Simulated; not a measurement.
Values are calculated unless marked as measured or tabulated.
Q: Ionisation ladder of lawrencium, from Lr XXIII to Lr XLIV. Each ion is in the ground configuration listed by NIST, and IE = E(next ion) - E(this ion). Code: a radial shooting solver on a logarithmic mesh with Libxc functionals. Model: Dirac Kohn-Sham, BLYP, spin-unpolarised, spherical densities, finite nucleus; open shells fill j = l - 1/2 first; Fermi nuclear charge, rms radius 5.95 fm (estimated from 0.836 A^(1/3) + 0.57 fm).

species              configuration  IE, Delta-SCF (eV)  <r> HOMO (bohr)
Lr XXIII                  [Hg] 5f1              510.27            0.723
Lr XXIV     [Xe] 4f14 5d10 5f1 6s1              534.26            0.717
Lr XXV          [Xe] 4f14 5d10 5f1              553.45            0.712
Lr XXVI             [Xe] 4f14 5d10              745.71            0.648
Lr XXVII             [Xe] 4f14 5d9                   ?            0.643
Lr XXVIII            [Xe] 4f14 5d8                   ?            0.638
Lr XXIX              [Xe] 4f14 5d7              851.72            0.633
Lr XXX               [Xe] 4f14 5d6              887.79            0.628
Lr XXXI              [Xe] 4f14 5d5                   ?            0.624
Lr XXXII             [Xe] 4f14 5d4              985.57            0.603
Lr XXXIII            [Xe] 4f14 5d3              1023.6            0.599
Lr XXXIV             [Xe] 4f14 5d2              1062.0            0.594
Lr XXXV              [Xe] 4f14 5d1              1100.7            0.590
Lr XXXVI                 [Xe] 4f14              1277.5            0.570
Lr XXXVII   [Kr] 4d10 4f14 5s2 5p5              1317.9            0.566
Lr XXXVIII  [Kr] 4d10 4f14 5s2 5p4              1358.4            0.563
Lr XXXIX    [Kr] 4d10 4f14 5s2 5p3              1399.2            0.560
Lr XL       [Kr] 4d10 4f14 5s2 5p2              1598.0            0.502
Lr XLI      [Kr] 4d10 4f14 5s2 5p1                   ?            0.500
Lr XLII         [Kr] 4d10 4f14 5s2              1780.2            0.492
Lr XLIII        [Kr] 4d10 4f14 5s1              1826.8            0.490
Lr XLIV             [Kr] 4d10 4f14              2166.9            0.279

Estimate the withheld Delta-SCF values.

A: Lr XXVII: 780.67 eV (NIST 779); Lr XXVIII: 816.01 eV (NIST 814); Lr XXXI: 924.22 eV (NIST 922); Lr XLI: 1643.7 eV (NIST 1620).

Beside tabulated values, note that spin-unpolarised runs miss the spin-polarisation part of the exchange energy of open shells.

Cost: 23 timed runs behind this took 0.11 to 0.19 s of wall time each (median 0.15 s), on one thread (processor not recorded).
